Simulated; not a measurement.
# Counterpoise correction, worked out

The pair of Br⁻ (SMILES [Br-], atom 1) and CH$_{2}$F$_{2}$ (SMILES FCF, atoms 2–6), both closed shells, in one local arrangement (a lower one may exist), relaxed at PBE0-D4/def2-TZVPD:

```
6
angstrom
Br 0.1197 -0.0059 -3.0264
F 0.2792 1.0959 1.2780
C -0.0470 0.0014 0.5277
F 0.2524 -1.0985 1.2812
H -1.1238 0.0142 0.3465
H 0.5193 -0.0069 -0.4070
```

Program: an electronic-structure code. Basis: def2-TZVPPD. Cores are frozen in the correlated methods. Filled d shells of the heavier atoms are correlated. The def2 sets are not built for correlating such inner shells, so the correlated values are less sure here.

CCSD(T) total energies in eV:

| system | geometry | basis functions | energy |
| --- | --- | --- | --- |
| pair | pair | all | -76505.36232 |
| Br⁻ | as in the pair | all (partner as ghosts) | -70009.11925 |
| CH$_{2}$F$_{2}$ | as in the pair | all (partner as ghosts) | -6495.79009 |
| Br⁻ | as in the pair | its own | -70009.07907 |
| CH$_{2}$F$_{2}$ | as in the pair | its own | -6495.78584 |
| Br⁻ | free (PBE0-D4 minimum) | its own | -70009.07907 |
| CH$_{2}$F$_{2}$ | free (PBE0-D4 minimum) | its own | -6495.79742 |

Work out the interaction energy with and without the counterpoise correction, the superposition error, and the binding energy from the relaxed fragments.

Without correction: -76505.36232 − (-70009.07907) − (-6495.78584) = -0.49741 eV.
With correction (each fragment in the whole basis): -76505.36232 − (-70009.11925) − (-6495.79009) = -0.45298 eV = -10.45 kcal/mol.
The superposition error is the difference, 0.04443 eV, 9 % of the uncorrected value: each fragment borrows its partner's functions.
Deformation from the free shapes: 0.00000 eV for Br⁻ and 0.01158 eV for CH$_{2}$F$_{2}$.
Binding energy from relaxed fragments: -0.45298 + 0.00000 + 0.01158 = -0.44140 eV = -10.18 kcal/mol (electronic, without zero-point energy; negative means bound). For comparison, the corrected interaction energy by CCSD(T) at an estimated basis limit (MP2 extrapolated from triple and quadruple zeta, plus CCSD(T) − MP2 in triple zeta) is -0.485 eV; triple zeta with the correction binds less.

The T1 diagnostic stays at or below 0.013.

For scale, one of the runs: CCSD(T)/def2-TZVPPD, 208 basis functions, launched by `dft run in.yaml --threads 4 --pin off --events-out ev --progress --plain --max-ram 9574MiB`. Hardware: 4 CPU threads of an AMD EPYC 9R45, shared host. Wall time 11 s; peak host memory 2 GiB.
